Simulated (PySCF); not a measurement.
Spectroscopy problems

- structure optimised with GFN2-xTB
- GIAO PBE0/pcSseg-1 shieldings
- code: PySCF 2.14.0 with density-fitted response routines
- non-relativistic Hamiltonian, in vacuum, single conformer, fast rotation and ring inversion assumed for equivalent nuclei

δ = σ(ref) − σ, references computed at the same level: TMS for 1H (31.72 ppm), 13C (186.93 ppm). Where no couplings were computed, multiplicities follow the n + 1 count of equivalent neighbours, and m marks all less simple cases (inequivalent or close neighbours, rings, F or P nearby). Shifts are as computed. Against solution values, carbons near 30 ppm lie about +3 ppm off and those near 130 ppm about +5 ppm. Of 1211 compounds with measured shifts, 218 miss one by over three times the rms of a fit or turn the order of signals round; such compounds aren't used in these exercises. OH and NH positions are gas-phase values without hydrogen bonding to other molecules.

Task: C8H16N2. 1H NMR (600 MHz, computed): δ 6.24 (t, 1H), 2.34 (sept, 1H), 1.94 (m, 2H), 1.91 (s, 3H), 1.14 (t, 3H), 1.04 (d, 6H). 13C{1H} NMR (computed): δ 143.0 (C), 135.4 (CH), 31.1 (CH), 25.2 (CH2), 21.3 (CH3), 19.2 (CH3), 13.4 (CH3). What is it?

Result: `InChI=1S/C8H16N2/c1-5-6-9-10-8(4)7(2)3/h6-7H,5H2,1-4H3/b9-6-,10-8-`. Rings plus π bonds: 2 (no ring in the answer). 7 carbon signals for 8 carbons: some carbons are equivalent by symmetry or fast rotation. Carbon types of the structure: 1 × C, 2 × CH, 1 × CH2, 4 × CH3, which accounts for all hydrogens. δC 143.0, 135.4: C=N carbon. δC 31.1: sp3 CH; saturated and bonded to C and H only. δC 25.2: sp3 CH2; aliphatic region, no heteroatom directly attached. δC 21.3, 19.2, 13.4: methyl carbon; a saturated carbon with 1 carbon neighbour and no heteroatom attached.

This is the structure that produced the data.

Task: C8H16N2. 1H NMR (300 MHz, computed): δ 6.77 (m, 1H), 5.47 (br s, 2H), 5.36 (m, 1H), 5.28 (m, 1H), 2.10 (s, 2H), 0.99 (s, 9H). 13C{1H} NMR (computed): δ 151.3 (CH), 146.2 (C), 116.1 (CH2), 36.3 (C), 35.7 (CH2), 33.2 (CH3). Identify the compound.

Result: `N/N=C(/C=C)CC(C)(C)C`. Rings plus π bonds: 2 (no ring in the answer). 6 carbon signals for 8 carbons: some carbons are equivalent by symmetry or fast rotation. Carbon types of the structure: 2 × C, 1 × CH, 2 × CH2, 3 × CH3, leaving 2 H on heteroatoms. δC 151.3: alkene CH; the olefinic region. δC 146.2: C=N carbon. δC 116.1: terminal =CH2 carbon; an sp2 carbon of a C=C bond. δC 36.3: quaternary sp3 carbon; saturated and bonded to C and H only.

This is the structure that produced the data.

Of two timed runs behind this (PBE0/pcSseg-1 NMR shielding; inputs of 26 atoms), the shorter needed 55 s of wall time and the longer 75 s, on one thread of AMD EPYC 7B13 or Arm Neoverse V1. The hosts were shared, so the times are rough.
